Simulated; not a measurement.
Consider the substitution at a C–Zn bond: `[CH3][Zn][CH]=N` + CH₃OH → `COC=N` + `[CH3][ZnH]`.

Computed with an electronic-structure code on PBE0-D4/def2-TZVP structures; ΔE is electronic, products minus reactants. CCSD(T)/CBS is the MP2 limit (def2-TZVPP, def2-QZVPP) plus CCSD(T) − MP2 in def2-TZVPP, frozen cores. This one scheme is used for every species. DFT in def2-TZVPP. B3LYP here is the variant with VWN-RPA as its local correlation; programs differ in this. Scalar relativity is left out up to krypton. Each species was taken in one conformer, which may not be the lowest.

| level | ΔE (kJ/mol) | difference from CCSD(T)/CBS |
| --- | --- | --- |
| PBE-D4 | -44.2 | -12.0 |
| r2SCAN-D4 | -50.2 | -18.0 |
| PBE0-D4 | -46.1 | -13.9 |
| B3LYP-D4 | -43.9 | -11.7 |
| ωB97X-V | -47.1 | -14.9 |
| ωB97M-V | -44.3 | -12.1 |
| B2PLYP | -40.4 | -8.2 |
| PBE | -42.2 | -10.0 |
| r2SCAN | -49.8 | -17.6 |
| PBE0 | -44.6 | -12.4 |
| B3LYP | -40.9 | -8.7 |
| HF/def2-TZVPP | -49.9 | -17.7 |
| MP2/def2-TZVPP | -37.2 | -5.0 |
| SCS-MP2/def2-TZVPP | -36.4 | -4.2 |
| CCSD/def2-TZVPP | -36.5 | -4.3 |
| CCSD(T)/def2-TZVPP | -36.6 | -4.4 |
| HF/def2-QZVPP | -49.1 | -16.9 |
| MP2/def2-QZVPP | -34.5 | -2.3 |
| SCS-MP2/def2-QZVPP | -33.6 | -1.4 |
| HF/CBS(def2) | -49.0 | -16.8 |
| MP2/CBS(def2) | -32.9 | -0.7 |
| CCSD/CBS(def2) | -32.2 | 0.0 |
| CCSD(T)/CBS | -32.2 | 0 |

Largest T1 diagnostic among the species: 0.015.

In def2-TZVPP, CCSD(T) changes the Hartree–Fock value by +13.4 kJ/mol (the triples alone add −0.1 kJ/mol) and MP2 changes it by +12.7 kJ/mol.

CCSD(T)/CBS has its own doubt, a few kJ/mol, so smaller differences from it don't rank the levels.

Wall-clock times of runs on species here (6 to 9 atoms): PBE-D4/def2-TZVPP single point (4 runs), 0.9 to 2.5 s each on 2 to 4 threads; B97M-V/def2-TZVPP single point (3 runs), 3.1 to 9.5 s each on 2 to 4 threads; PBE0-D4/def2-TZVP relaxation (4 runs), 3.7 to 22 s each on 2 to 4 threads; CCSD(T)/def2-QZVPP single point, 87 s on 2 threads. They ran on Arm Neoverse V1 or Arm Neoverse V2 (where recorded). Some hosts were shared, so the times are rough. The program was a development build.
